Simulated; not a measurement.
Reaction (substitution at a C–O bond): `C[O][In]([OH])[F]` + `CC(=N)Cl` → `C/N=C(/C)Cl` + `[OH][In]([OH])[F]`

Isolated molecules relaxed with PBE0-D4/def2-TZVP; ΔE leaves out vibrations. CCSD(T)/CBS adds triple-zeta CCSD(T) − MP2 to the extrapolated MP2 energy (def2 sets, frozen cores). Functionals use def2-TZVPP. B3LYP here is the variant with VWN-RPA as its local correlation; programs differ in this. Elements past krypton have def2 core potentials. For In outer-core shells are correlated without core-valence functions, which leaves a few kJ/mol of doubt a bond. One conformer a species, not always the lowest.

```json
{"level": "LDA (SPW92)", "ΔE (kJ/mol)": "-55.1", "difference from CCSD(T)/CBS": "-9.0"}
{"level": "B97M-V", "ΔE (kJ/mol)": "-43.5", "difference from CCSD(T)/CBS": "2.6"}
{"level": "r2SCANh-D4", "ΔE (kJ/mol)": "-45.8", "difference from CCSD(T)/CBS": "0.3"}
{"level": "CAM-B3LYP-D4", "ΔE (kJ/mol)": "-43.0", "difference from CCSD(T)/CBS": "3.1"}
{"level": "PBE-QIDH", "ΔE (kJ/mol)": "-47.9", "difference from CCSD(T)/CBS": "-1.8"}
{"level": "PBE", "ΔE (kJ/mol)": "-45.6", "difference from CCSD(T)/CBS": "0.5"}
{"level": "PBE0", "ΔE (kJ/mol)": "-45.7", "difference from CCSD(T)/CBS": "0.4"}
{"level": "B3LYP", "ΔE (kJ/mol)": "-40.7", "difference from CCSD(T)/CBS": "5.4"}
{"level": "LC-ωPBE", "ΔE (kJ/mol)": "-43.8", "difference from CCSD(T)/CBS": "2.3"}
{"level": "HF/def2-SVP", "ΔE (kJ/mol)": "-26.6", "difference from CCSD(T)/CBS": "19.5"}
{"level": "CCSD(T)/def2-SVP", "ΔE (kJ/mol)": "-37.0", "difference from CCSD(T)/CBS": "9.1"}
{"level": "SCS-MP2/def2-TZVPP", "ΔE (kJ/mol)": "-45.3", "difference from CCSD(T)/CBS": "0.8"}
{"level": "CCSD(T)/def2-TZVPP", "ΔE (kJ/mol)": "-43.9", "difference from CCSD(T)/CBS": "2.2"}
{"level": "SCS-MP2/def2-QZVPP", "ΔE (kJ/mol)": "-46.6", "difference from CCSD(T)/CBS": "-0.5"}
{"level": "HF/CBS(def2)", "ΔE (kJ/mol)": "-31.8", "difference from CCSD(T)/CBS": "14.3"}
{"level": "CCSD/CBS(def2)", "ΔE (kJ/mol)": "-44.1", "difference from CCSD(T)/CBS": "2.0"}
{"level": "CCSD(T)/CBS", "ΔE (kJ/mol)": "-46.1", "difference from CCSD(T)/CBS": "0"}
```

Largest T1 diagnostic among the species: 0.017.

At CCSD(T), def2-SVP lies +9.1 kJ/mol from the extrapolated value and def2-TZVPP +2.2 kJ/mol. In def2-TZVPP, CCSD(T) changes the Hartree–Fock value by −12.1 kJ/mol (the triples alone add −2.0 kJ/mol) and MP2 changes it by −19.3 kJ/mol. Leaving LDA and LC-ωPBE aside and taking each functional with its dispersion term where it has one, the values, not all of them listed here, spread over 6.6 kJ/mol, from PBE-QIDH to BHLYP-D4. LDA lies −9.5 kJ/mol from PBE without D4.

CCSD(T)/CBS has its own doubt, a few kJ/mol and more with outer-core shells, so smaller differences from it don't rank the levels.

Wall times of runs on species here (6 to 11 atoms): LC-wPBE/def2-TZVPP single point (3 runs), 2.1 to 3 s each; BHLYP-D4/def2-TZVPP single point (4 runs), 2.1 to 3.4 s each; B3LYP-D4/def2-TZVPP single point (4 runs), 2.7 to 5.5 s each; B97M-V/def2-TZVPP single point (4 runs), 5.5 to 9.5 s each; PBE0-D4/def2-TZVP relaxation (4 runs), 18 to 41 s each; CCSD(T)/def2-TZVPP single point (4 runs), 49 s to 4.3 min each. They ran on 2 to 4 threads of Arm Neoverse V1 or Arm Neoverse V2 (where recorded). Some hosts were shared, and the program was a development build.
